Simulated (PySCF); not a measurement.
**What settings do to a single point of Yb(CN)3**

The sound run of Yb(CN)3 (singlet in the valence; each metal's 4f electrons, 13 of them, lie in its core potential, out of spins and levels) uses PySCF 2.14.0, RKS BP86, Yb lcecp-1-SVP with ECP59, C def2-SVP, N def2-SVP; non-relativistic Hamiltonian with scalar-relativistic core potentials where named; density fitting; no spin-orbit coupling, grid (50, 194), threshold 1e-8 Eh and 55 cycles, at the relaxed geometry:

```xyz
7

Yb    0.0000    0.0000    0.0000
C     2.3011    0.0000    0.0000
N     3.4821    0.0000    0.0000
C    -1.1506    1.9929    0.0000
N    -1.7410    3.0156    0.0000
C    -1.1506   -1.9928    0.0000
N    -1.7410   -3.0155    0.0000
```

There Yb1 has a Mulliken charge of 1.19 e and the dipole about the centre of mass is 0.00 D. Each run below changes one thing and starts from free metal ions and neutral atoms unless it says otherwise; with 55 cycles, smearing, a level shift and second-order steps follow where DIIS fails, and their cycles count. Energy shifts count from the sound run. On f atoms grids over 110 angular points are at least (60, 302).

```
                                                       change    outcome  cycles  energy shift (eV)  largest force component (eV/Å)  charge on Yb1 (e)  dipole about the centre of mass (D)
                                                grid (15, 26)  converged      10              -0.13                            3.88               1.12                                 0.29
                          spin (2S) set to 1, limit 99 cycles    refused       –                  –                               –                  –                                    –
start from a density of up to 30 smeared cycles (not counted)  converged       9             0.0000                            0.01               1.19                                 0.00
```

**Question.** How does the run with this change end: threshold 0.0001?

**Answer.** outcome converged, cycles 6, energy shift (eV) 0.0004, largest force component (eV/Å) 0.01, charge on Yb1 (e) 1.19, dipole about the centre of mass (D) 0.01.

Unsound on purpose, so not properties of the compound: grid (15, 26).

Forces carry noise of the integration grid, about 0.01 to 0.03 eV/Å.

A frequency check found unstable modes (1, the lowest at -7 cm⁻¹), so the relaxed geometry is a saddle point, or these are noise. An lcecp potential fixes the number of 4f electrons, so in runs with it no electron can move into or out of that shell.

Cost: 5 of the runs behind this (PySCF; inputs of 7 atoms) needed 3.6 to 22 s of wall time each (median 5.1 s), on 2 threads of Arm Neoverse V2. The hosts were shared, so the times are rough.
